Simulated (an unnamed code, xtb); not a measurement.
System: BrCl, net charge 0, singlet state. SMILES: ClBr

Atoms: Cl1, Br2. Bonds: Cl1-Br2.

Optimised bond lengths (Å) and angles (degrees) at several levels: GFN1-xTB with xtb; GFN2-xTB with xtb; HF/def2-TZVP with the unnamed code; SVWN5/def2-TZVP with the unnamed code; r2SCAN/def2-TZVP with the unnamed code; wB97X-V/def2-TZVP with the unnamed code; MP2/def2-TZVP with the unnamed code.

```
coordinate  GFN1-xTB  GFN2-xTB  HF/def2-TZVP  SVWN5/def2-TZVP  r2SCAN/def2-TZVP  wB97X-V/def2-TZVP  MP2/def2-TZVP
----------  --------  --------  ------------  ---------------  ----------------  -----------------  -------------
Cl1-Br2        2.136     2.136         2.127            2.132             2.147                  …          2.138
```

### Question
What belongs in the gaps?

### Answer

- Cl1-Br2, wB97X-V/def2-TZVP: 2.128
